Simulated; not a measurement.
Dispersion coefficients C6 (hartree bohr^6) between ground-configuration atoms and ions, from the Casimir-Polder integral (3/pi) of alpha_A(iw) alpha_B(iw). Method: non-relativistic Kohn-Sham, LDA (Slater exchange, Perdew-Wang correlation), spin-polarised, spherical densities, point nucleus; open shells are filled with parallel spins first (spin-orbit coupling, left out, can overturn this in heavy ions); computed with a radial shooting solver on a logarithmic mesh with Libxc functionals. Response by self-consistent Sternheimer equations with the Hartree and adiabatic LDA kernel. For heavy and open-shell atoms this level of theory can miss by tens of per cent.

\begin{tabular}{lrrrrrrr}
C6 & Zr3+ & Ge3+ & Sm & Tc+ & C & Es3+ & Sb2+ \\ \hline
Zr3+ & 23.12 &  &  &  &  &  &  \\
Ge3+ & 17.71 & 14.49 &  &  &  &  &  \\
Sm & 186.6 & 178.8 & 3623 &  &  &  &  \\
Tc+ & 68.48 & 59.27 & 881.5 & 260.7 &  &  &  \\
C & 32.14 & 27.36 & 373.6 & 117.5 & 54.14 &  &  \\
Es3+ & 34.17 & 25.63 & 252.2 & 96.29 & 45.24 & 51.16 &  \\
Sb2+ & 46.82 & 38.64 & 487.9 & 160.3 & 74.18 & 67.15 & 103.7 \\
\end{tabular}

Static polarisabilities (bohr^3): Zr3+ ([Kr] 4d1) 5.517, Ge3+ ([Ar] 3d10 4s1) 6.016, Sm ([Xe] 4f6 6s2) 212.9, Tc+ ([Kr] 4d5 5s1) 35.88, C ([He] 2s2 2p2) 13.38, Es3+ ([Rn] 5f10) 7.045, Sb2+ ([Kr] 4d10 5s2 5p1) 16.52. The combination rule 2 Ca Cb / ((alpha_b/alpha_a) Ca + (alpha_a/alpha_b) Cb) gives 34.00 for Zr3+-Es3+, against 34.17 from the integral.

Cost: 7 timed runs behind this took 0.47 to 7.8 s of wall time each (median 2.6 s), on one thread (processor not recorded).
